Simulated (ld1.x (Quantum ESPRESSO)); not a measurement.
How hard is this rhenium RRKJ potential?

ld1.x (Quantum ESPRESSO) 7.5 input, shortened:

```
&input
   title='Re', zed=75., rel=0, dft='PBESOL', iswitch=3,
   config='[Xe] 4f14 5d5 6s1 6p0'
 /
 &inputp
   pseudotype=2, tm=.false., rho0=0.005, lloc=-1, rcloc=1.56,
   nlcc=.false.
 /
4
5S  1  0   2.00   0.00  1.40  1.40  0.0
5P  2  1   6.00   0.00  1.75  1.75  0.0
5D  3  2   5.00   0.00  1.35  1.35  0.0
4F  4  3  14.00   0.00  0.95  0.95  0.0
 &test
   configts(1)='4f14 5s2 5p6 5d5 6s1 6p0'
 /
```

Occupied shells without a wave of their own: 6s. They enter only through the test configuration that unscreens the potential.

The pseudo-atom Hamiltonian at the reference potential is diagonalised in spherical Bessel functions j_l(qr) that vanish at 20 bohr, with q² up to the cutoff. All-electron valence levels (Ry): 5s -5.6612, 6s -0.8111, 5p -3.7894, 6p -0.4971, 5d -1.0329, 4f -4.3675.

How do the lowest levels (Ry) of each channel move with the cutoff, and are there ghosts?

```json
{"cutoff (Ry)": "8", "s #1": "-4.7497", "s #2": "-0.7137", "s #3": "-0.2050", "p #1": "-3.2038", "p #2": "-0.4291", "d #1": "-0.6152", "f #1": "-0.0626", "Σ f·Δε (mRy)": "67788.9"}
{"cutoff (Ry)": "15", "s #1": "-5.0044", "s #2": "-0.7314", "s #3": "-0.2083", "p #1": "-3.7536", "p #2": "-0.4945", "d #1": "-0.8892", "f #1": "-0.0628", "Σ f·Δε (mRy)": "62590.2"}
{"cutoff (Ry)": "25", "s #1": "-5.4578", "s #2": "-0.7839", "s #3": "-0.2186", "p #1": "-3.7772", "p #2": "-0.5009", "d #1": "-1.0091", "f #1": "-0.0629", "Σ f·Δε (mRy)": "60888.7"}
{"cutoff (Ry)": "35", "s #1": "-5.6234", "s #2": "-0.8068", "s #3": "-0.2231", "p #1": "-3.7854", "p #2": "-0.5010", "d #1": "-1.0166", "f #1": "-0.0629", "Σ f·Δε (mRy)": "60447.6"}
{"cutoff (Ry)": "50", "s #1": "-5.6451", "s #2": "-0.8101", "s #3": "-0.2238", "p #1": "-3.7892", "p #2": "-0.5010", "d #1": "-1.0217", "f #1": "-0.0629", "Σ f·Δε (mRy)": "60352.3"}
{"cutoff (Ry)": "70", "s #1": "-5.6545", "s #2": "-0.8117", "s #3": "-0.2241", "p #1": "-3.7893", "p #2": "-0.5011", "d #1": "-1.0301", "f #1": "-0.0629", "Σ f·Δε (mRy)": "60288.9"}
{"cutoff (Ry)": "100", "s #1": "-5.6610", "s #2": "-0.8128", "s #3": "-0.2243", "p #1": "-3.7894", "p #2": "-0.5011", "d #1": "-1.0329", "f #1": "-0.0632", "Σ f·Δε (mRy)": "60256.7"}
{"cutoff (Ry)": "140", "s #1": "-5.6612", "s #2": "-0.8129", "s #3": "-0.2243", "p #1": "-3.7894", "p #2": "-0.5011", "d #1": "-1.0330", "f #1": "-1.7746", "Σ f·Δε (mRy)": "36296.0"}
{"cutoff (Ry)": "180", "s #1": "-5.6612", "s #2": "-0.8129", "s #3": "-0.2243", "p #1": "-3.7894", "p #2": "-0.5011", "d #1": "-1.0330", "f #1": "-3.9266", "Σ f·Δε (mRy)": "6167.9"}
{"cutoff (Ry)": "260", "s #1": "-5.6613", "s #2": "-0.8129", "s #3": "-0.2243", "p #1": "-3.7894", "p #2": "-0.5011", "d #1": "-1.0330", "f #1": "-4.3627", "Σ f·Δε (mRy)": "62.1"}
{"cutoff (Ry)": "400", "s #1": "-5.6613", "s #2": "-0.8129", "s #3": "-0.2243", "p #1": "-3.7894", "p #2": "-0.5011", "d #1": "-1.0330", "f #1": "-4.3671", "Σ f·Δε (mRy)": "0.0"}
```

Result: no extra level below or beside the all-electron valence levels (s, p, d, f tested); 10 mRy is reached at over 300 Ry and 1 mRy at over 300 Ry.

Timing: the run behind this took 4.6 s on one thread (processor not recorded).
